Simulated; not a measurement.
`O/C=N/BF` + `C[Te][SiH](N)F` → `C[Te]BF` + `N[SiH](F)/N=C/O`  (redistribution)

Calculated with an electronic-structure code (gas phase, PBE0-D4/def2-TZVP geometries, no zero-point term in ΔE). CCSD(T)/CBS adds triple-zeta CCSD(T) − MP2 to the extrapolated MP2 energy (def2 sets, frozen cores). Double bonds are as drawn, so ΔE can hold a change between cis and trans. DFT in def2-TZVPP. B3LYP here is the variant with VWN-RPA as its local correlation; programs differ in this. def2 core potentials past Kr. For Te outer-core shells are correlated without core-valence functions, which leaves a few kJ/mol of doubt a bond. Each species was taken in one conformer, which may not be the lowest.

```tsv
level	ΔE (kcal/mol)	difference from CCSD(T)/CBS
PBE-D4	6.8	2.8
r2SCAN-D4	5.0	1.0
PBE0-D4	6.5	2.5
B3LYP-D4	6.4	2.4
ωB97X-V	4.8	0.8
ωB97M-V	5.0	1.0
B2PLYP	4.5	0.5
PBE	6.4	2.4
r2SCAN	4.9	0.9
PBE0	6.1	2.1
B3LYP	5.7	1.7
HF/def2-TZVPP	3.9	-0.1
MP2/def2-TZVPP	3.4	-0.6
SCS-MP2/def2-TZVPP	3.3	-0.7
CCSD/def2-TZVPP	3.2	-0.8
CCSD(T)/def2-TZVPP	2.9	-1.1
HF/def2-QZVPP	3.8	-0.2
MP2/def2-QZVPP	3.9	-0.1
SCS-MP2/def2-QZVPP	3.8	-0.2
HF/CBS(def2)	3.7	-0.3
MP2/CBS(def2)	4.4	0.4
CCSD/CBS(def2)	4.2	0.2
CCSD(T)/CBS	4.0	0
```

Largest T1 diagnostic among the species: 0.015.

CCSD(T)/CBS has its own doubt, a few kJ/mol and more with outer-core shells, so smaller differences from it don't rank the levels.

Wall-clock times of runs on species here (8 to 11 atoms): PBE-D4/def2-TZVPP single point (4 runs), 1.9 to 4.1 s each on 2 to 4 threads; CCSD(T)/def2-TZVPP single point (4 runs), 44 s to 5.4 min each on 2 to 4 threads, plus one NVIDIA H100 GPU for one of the runs. They ran on various AMD EPYC and Arm Neoverse processors. The hosts and some GPUs were shared with other jobs. The program was a development build.
